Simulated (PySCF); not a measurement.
A GIAO shielding run with PySCF (density fitting, non-relativistic, gas phase) on SMILES C=C[C@@H](F)/C(=C\[SiH3])CO[SiH3], C6H13FOSi2:

```
$ OMP_NUM_THREADS=1 python probes_run.py task.json out

{"job": {"kind": "nmr", "xc": "PBE0", "basis": "pcSseg-1"}, "charge": 0, "multiplicity": 1}
C     -2.253467    -1.850600     0.053114
C     -1.914219    -0.591032     0.250550
C     -1.394839     0.319263    -0.822681
F     -2.013030     1.553247    -0.723153
C      0.099377     0.463753    -0.659446
C      0.671627     1.436913     0.036023
Si    -0.175852     2.846519     0.955381
C      0.882041    -0.636678    -1.338096
O      2.132759    -0.859664    -0.775004
Si     2.489885    -1.553819     0.647149
H     -2.220618    -2.304351    -0.924391
H     -2.581718    -2.481695     0.860515
H     -1.954237    -0.137082     1.229750
H     -1.638406    -0.061898    -1.823397
H      1.753675     1.418610     0.070680
H      0.852641     3.415233     1.835466
H     -1.272254     2.356449     1.792047
H     -0.640537     3.860497     0.012488
H      0.291288    -1.563228    -1.316556
H      1.047432    -0.365092    -2.390383
H      3.938361    -1.507837     0.544741
H      1.954666    -0.816826     1.795209
H      1.940671    -2.913697     0.700072
```

Hardware: 1 thread of an Arm Neoverse N1, shared host. The job also computes population analyses, field gradients.

Problem. How large is the calculation?

Solution. 94 electrons, 249 basis functions and 1336 auxiliary functions.

Problem. How long does it take, and how much memory does it need?

Solution. 2.1 min of wall time, with 14 SCF cycles and 5 response iterations; peak memory 1.2 GiB. Times on a shared host scatter by some tens of per cent.
